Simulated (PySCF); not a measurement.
A mixed set of molecules. Computed, not measured: TDDFT PBE0/def2-SVPD, vertical, gas phase, core orbitals frozen in the response (PySCF 2.14.0, density-fitted response routines). Geometries: GFN2-xTB; one conformer of each isolated species. Triplets are in the Tamm–Dancoff approximation. Ions are computed without counter-ions or solvent.

Problem. Rank by computed S1–T1 gap, lowest first.
A. `C[C+]1CC[C@@H](F)C1`
B. `C=C[C@H](CF)C(=O)OC`
C. `C=C(C#CC)CO`
D. `C1(CCOC[C@H]1CF)=O`
E. `C(O/C(=C/C#N)C#N)(F)(F)F`
F. `CC1=PC([SiH3])=PC=P1`

Solution. A (0.16 eV), D (0.59 eV), F (0.79 eV), B (1.43 eV), C (1.80 eV), E (2.26 eV).

| SMILES | S1−T1 (eV) | S1 (eV) | T1 (eV) | S1 mainly | T1 mainly | f(S1) |
| --- | --- | --- | --- | --- | --- | --- |
| C[C+]1CC[C@@H](F)C1 | 0.16 | 4.19 | 4.03 | H→L (96%) | H→L (65%) | 0.006 |
| O=C1CCOC[C@H]1CF | 0.59 | 4.35 | 3.76 | H→L (97%) | H→L (96%) | 0.000 |
| Cc1pcpc([SiH3])p1 | 0.79 | 3.35 | 2.56 | H→L (89%) | H-1→L (40%) | 0.002 |
| C=C[C@H](CF)C(=O)OC | 1.43 | 5.78 | 4.35 | H→L (52%) | H→L (69%) | 0.027 |
| C=C(C#CC)CO | 1.80 | 5.29 | 3.49 | H-1→L (95%) | H→L (94%) | 0.002 |
| N#C/C=C(\C#N)OC(F)(F)F | 2.26 | 5.36 | 3.11 | H→L (95%) | H→L (96%) | 0.314 |

H and L stand for HOMO and LUMO. For `Cc1pcpc([SiH3])p1` and `C=C(C#CC)CO` the leading configurations of S1 and T1 differ. Singlets come from full response and triplets from the Tamm–Dancoff approximation.

Time and hardware: 6 timed runs behind this (TDDFT PBE0/def2-SVPD; inputs of 12 to 18 atoms) needed 28 to 94 s of wall time each (median 42 s), on one thread of various Arm Neoverse and Intel Xeon processors (where recorded). Some hosts were shared, so the times are rough.
